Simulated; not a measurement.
Q: Pa3+, 88 electrons, occupied as [Rn] 5f2. Calculated with a radial shooting solver on a logarithmic mesh with Libxc functionals: scalar-relativistic Kohn-Sham, exchange-only PBE, spin-unpolarised, spherical densities, finite nucleus; Fermi nuclear charge, rms radius 5.6995 fm. Some entries of the table are withheld. Estimate them.

| orbital | occ. | eigenvalue (eV) | r(max) (bohr) | <1/r> (bohr^-1) |
|---|---|---|---|---|
| 1s | 2 | -112911.4 | 0.008291 | 120.2 |
| 2s | 2 | -21043.21 | 0.04913 | 28.33 |
| 2p | 6 | -17563.26 | 0.04184 | 23.82 |
| 3s | 2 | -5308.233 | 0.1390 | 10.46 |
| 3p | 6 | -4338.854 | 0.1414 | 9.182 |
| 3d | 10 | -3480.572 | 0.1155 | 8.530 |
| 4s | 2 | -1357.695 | 0.3097 | 4.558 |
| 4p | 6 | -1040.710 | (1) | 4.022 |
| 4d | 10 | (2) | 0.3337 | 3.633 |
| 4f | 14 | -369.7444 | 0.2907 | 3.287 |
| 5s | 2 | -315.1074 | 0.6464 | 2.044 |
| 5p | 6 | -217.8027 | 0.7179 | 1.766 |
| 5d | 10 | -114.0124 | 0.8152 | 1.457 |
| 6s | 2 | -66.5261 | (3) | 0.8735 |
| 6p | 6 | -43.0377 | 1.646 | 0.7029 |
| 5f | 2 | -23.0136 | 1.109 | 0.8837 |

A: 
(1) 4p r(max) (bohr): 0.3304
(2) 4d eigenvalue (eV): -715.8733
(3) 6s r(max) (bohr): 1.383

The run behind this took 0.22 s on one thread (processor not recorded).
